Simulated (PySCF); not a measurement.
## Simulated characterisation data

In vacuum, one computed conformer, no relativistic terms, one averaged value for each set of equivalent atoms. Structure optimised with GFN2-xTB; PBE0/pcSseg-1 with gauge-including orbitals; PySCF.

δ = σ(ref) − σ, references computed at the same level: TMS for ¹H (σref 31.72), ¹³C (σref 186.93). Splittings of carbon signals by F and P are missing where no couplings were computed. Where no couplings were computed, multiplicities follow the n + 1 count of equivalent neighbours, and m marks all less simple cases (inequivalent or close neighbours, rings, F or P nearby). Shifts are as computed. Against solution values, carbons near 30 ppm lie about +3 ppm off and those near 130 ppm about +5 ppm. Of 1211 compounds with measured shifts, 218 miss one by over three times the rms of a fit or turn the order of signals round; such compounds aren't used in these exercises.

Compound 1 (C6H13NOSi). ¹H NMR (500 MHz, computed): δ 7.53 (d, 1H), 7.12 (d, 1H), 3.82 (d, 3H), 2.41 (m, 1H), 1.58 (m, 1H), 1.15 (d, 3H), 1.06 (d, 3H). ¹³C{¹H} NMR (computed): δ 185.2, 144.9, 46.7, 34.2, 26.0, 24.4. Structure: SMILES C=NC(=O)[C@@H]([SiH3])C(C)C.

Compound 2 (C5H4F4O). ¹H NMR (500 MHz, computed): δ 8.01 (m, 1H), 2.47 (d, 3H). ¹³C{¹H} NMR (computed): δ 165.7 (CH), 159.1 (C), 131.9 (C), 128.1 (C), 17.2 (CH3). Structure: SMILES C/C=C(/C(=O)F)C(F)(F)F.

Time and hardware: of two timed runs behind this (PBE0/pcSseg-1 NMR shielding; inputs of 14 to 22 atoms), the shorter took 22 s of wall time and the longer 59 s, on one thread of Arm Neoverse V1 or Arm Neoverse V2. The hosts were shared with other jobs, which can slow a run.
